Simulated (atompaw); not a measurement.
# Eu: PAW (atompaw) pseudisation with PBE, scalar-relativistic reference atom.

```
Element                 : Eu (Z = 63)
Generator               : atompaw 4.2.0.5
Type                    : PAW
Functional              : PBE
Relativity              : scalar-relativistic
Frozen core             : [Kr] 4d10 4f7
Valence charge          : 10
Reference configuration : 5s2 5p6 5d0 6s0 6p0 (charge +2)
Partial waves           : 5s (bound): rc 1.90 bohr; 6s (bound, empty): rc 2.40 bohr; 5p (bound): rc 2.00 bohr; 6p (bound, empty): rc 2.75 bohr; 5d (bound, empty): rc 2.75 bohr; 5d channel at 2.3 Ry: rc 2.75 bohr
Local potential         : bessel scheme, radius 2.70 bohr
Core correction         : smooth core density matched at 1.80 bohr
Augmentation charge     : besselshape compensation charge, radius 2.25 bohr; PAW radius 2.75 bohr; waves and projectors: custom rrkj gramschmidtortho
```

All-electron outer shells of the reference configuration (PBE, scalar-relativistic, ld1.x):

```json
{"shell": "5s", "level (eV)": "-58.23", "outermost node (bohr)": "0.67", "outermost maximum (bohr)": "1.23"}
{"shell": "5p", "level (eV)": "-37.27", "outermost node (bohr)": "0.72", "outermost maximum (bohr)": "1.41"}
{"shell": "4f", "level (eV)": "-16.15", "outermost node (bohr)": "–", "outermost maximum (bohr)": "0.60"}
{"shell": "6s", "level (eV)": "-13.97", "outermost node (bohr)": "1.64", "outermost maximum (bohr)": "3.18"}
{"shell": "5d", "level (eV)": "-13.62", "outermost node (bohr)": "0.81", "outermost maximum (bohr)": "2.00"}
{"shell": "6p", "level (eV)": "-9.89", "outermost node (bohr)": "1.95", "outermost maximum (bohr)": "3.88"}
```

(1) Estimate the cutoffs (Ry, on a coarse ladder) from which the occupation-weighted sum of valence levels, in a spherical-Bessel basis at the reference potential, stays within 10 and 1 mRy of its value at 400 Ry.

(2) What does a ghost test show?

(3) Is the overlap operator S = 1 + Σ q|β⟩⟨β| positive definite (Bessel basis up to 400 Ry)?

(4) Which valence shell sets the plane-wave cutoff?

Answers

(1) 18 Ry and 35 Ry.

(2) No extra level below or beside the all-electron valence levels (s, p, d, f tested).

(3) Yes: its lowest eigenvalue is 0.07 (p channel).

(4) 5p: its level needs 21 Ry to come within 1 mRy, against 15 Ry for 5s.

Time and hardware: the atompaw run behind this took 10 s (wall time) on one thread (processor not recorded).
